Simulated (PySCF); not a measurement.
Predicted microwave data (PBE0-D3(BJ)/def2-SVP geometry optimisation, gas phase (PySCF 2.14.0)) for one isomer of C8H8F2O:

```
Rotational constants : A = 2040, B = 652.8, C = 497.7 MHz
Dipole components    : |μa| = 1.71 D, |μb| = 1.04 D, |μc| = 0.00 D
Inertial defect      : -6.40 u·Å²
κ                    : -0.80
```

Question: Which candidate fits, each taken in the one conformer that was computed?
A. `[F:1][CH:2]([F:3])[O:4][C:5]1=[CH:6][CH:7]=[CH:8][C:9]12[CH2:10][CH2:11]2` with F1–C2–O4–C5 74°, C2–O4–C5–C6 -15°
B. `[CH2:1]=[C:2]1[CH:3]=[C:4]([CH2:5][O:6][CH3:7])[C:8]([F:9])=[C:10]1[F:11]` with C3–C4–C5–O6 -1°, C4–C5–O6–C7 179°
C. `[CH2:1]=[C:2]([CH3:3])[C@@:4]1([F:5])[CH2:6][C:7](=[O:8])[CH:9]=[C:10]1[F:11]` with C1–C2–C4–F5 -5°

Answer: B. It is C=C1C=C(COC)C(F)=C1F, an asymmetric top, point group Cs. The candidates at the same level (rigid rotor, commonest isotopes):

```csv
SMILES,A (MHz),B (MHz),C (MHz),μa (D),μb (D),μc (D),Δ (u·Å²),point group,rotor
C=C(C)[C@@]1(F)CC(=O)C=C1F,1608,918.5,834.3,1.87,0.28,1.04,-258.82,C1,asymmetric top
FC(F)OC1=CC=CC12CC2,2005,787.6,612.6,1.53,0.20,1.03,-68.71,C1,asymmetric top
C=C1C=C(COC)C(F)=C1F,2040,652.8,497.7,1.71,1.04,0.00,-6.40,Cs,asymmetric top
```

`FC(F)OC1=CC=CC12CC2` has C 23 % too high; `C=C(C)[C@@]1(F)CC(=O)C=C1F` has C 68 % too high. In the right answer the mirror of this Cs structure is the ab plane, so μc vanishes by symmetry (the 0.03 D computed is a residue). No structure here is proved a minimum.

Run times: 3 timed runs behind this (PBE0-D3(BJ)/def2-SVP geometry optimisation; inputs of 19 atoms) took 2 to 5 min of wall time each, on one thread of Intel Xeon 6975P-C (where recorded). Some hosts were shared with other jobs.
